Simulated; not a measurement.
Reactions of `[NH2][GeH]([F])[SiH3]`.

Calculated with an electronic-structure code (gas phase, PBE0-D4/def2-TZVP geometries, no zero-point term in ΔE). CCSD(T)/CBS is the MP2 limit (def2-TZVPP, def2-QZVPP) plus CCSD(T) − MP2 in def2-TZVPP, frozen cores. This one scheme is used for every species. For Ga, Ge outer-core shells are correlated without core-valence functions, which leaves a few kJ/mol of doubt a bond. Scalar relativity is left out up to krypton. One conformer a species, not always the lowest.

**Question.** Order these by ΔE at CCSD(T)/CBS, lowest first. (Estimate.)
A. `[NH2][GeH]([F])[SiH3]` + propane → `[CH3][GeH]([NH2])[F]` + `CC[SiH3]`
B. `[NH2][GeH]([F])[SiH3]` + `O[CH](Cl)[GeH3]` → `O[CH]([SiH3])[GeH3]` + `[NH2][GeH]([F])[Cl]`
C. `[NH2][GeH]([F])[SiH3]` + `[OH][Ga]([OH])[Cl]` → `[OH][Ga]([Cl])[O][SiH3]` + `[NH2][GeH2][F]`
D. `[NH2][GeH]([F])[SiH3]` + `C#COC` → `C#CO[SiH3]` + `[CH3][GeH]([NH2])[F]`
E. `[NH2][GeH]([F])[SiH3]` + `[NH2][AlH][OH]` → `[OH][GeH]([F])[SiH3]` + `[NH2][AlH][NH2]`
F. `[NH2][GeH]([F])[SiH3]` + `CSCS` → `CSC([SiH3])S` + `[NH2][GeH2][F]`

**Answer.** D (-1.70 eV), B (-1.02 eV), C (-0.89 eV), A (-0.23 eV), F (+0.22 eV), E (+0.31 eV).

Largest T1 diagnostic: 0.013, for `[OH][Ga]([OH])[Cl]`.

Wall-clock times of runs on species here: CCSD(T)/def2-TZVPP single point (17 runs), 4.3 s to 6.5 min each. They ran on 2 to 4 threads of various AMD EPYC, Arm Neoverse and Intel Xeon processors (where recorded), plus one NVIDIA H100 GPU for 2 of the runs. Some shared hosts and GPUs; development build.
